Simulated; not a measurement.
Fm XXII, 79 electrons, occupied as [Xe] 4f14 5d10 6s1. Calculated with a radial shooting solver on a logarithmic mesh with Libxc functionals: Dirac Kohn-Sham, PBE, spin-unpolarised, spherical densities, point nucleus. Some entries of the table are withheld. Estimate them.

orbital  occ.  eigenvalue (eV)  <1/r> (bohr^-1)
1s1/2       2              (1)            145.0
2s1/2       2        -27992.90              (2)
2p1/2       2        -27060.48            37.15
2p3/2       4        -21204.60            25.12
3s1/2       2        -7609.697            13.41
3p1/2       2        -7189.648            13.27
3p3/2       4        -5810.110            10.08
3d3/2       4        -5175.065            9.978
3d5/2       6        -4910.657            9.397
4s1/2       2              (3)            5.758
4p1/2       2        -2185.700              (4)
4p3/2       4        -1809.091              (5)
4d3/2       4        -1511.742            4.369
4d5/2       6        -1444.811            4.165
4f5/2       6        -1054.147            3.933
4f7/2       8        -1035.408            3.857
5s1/2       2        -897.7635            2.666
5p1/2       2        -816.8567            2.560
5p3/2       4        -712.2376            2.164
5d3/2       4        -591.9407            1.995
5d5/2       6        -574.8039            1.924
6s1/2       1        -447.6820            1.403
6p1/2       0        -413.6409            1.340
6p3/2       0        -377.2429            1.186
7s1/2       0              (6)           0.8774

Answer. 
(1) 1s1/2 eigenvalue (eV): -143053.9
(2) 2s1/2 <1/r> (bohr^-1): 37.36
(3) 4s1/2 eigenvalue (eV): -2378.718
(4) 4p1/2 <1/r> (bohr^-1): 5.634
(5) 4p3/2 <1/r> (bohr^-1): 4.539
(6) 7s1/2 eigenvalue (eV): -272.5616

The run behind this took 0.2 s of wall time on one thread (processor not recorded).
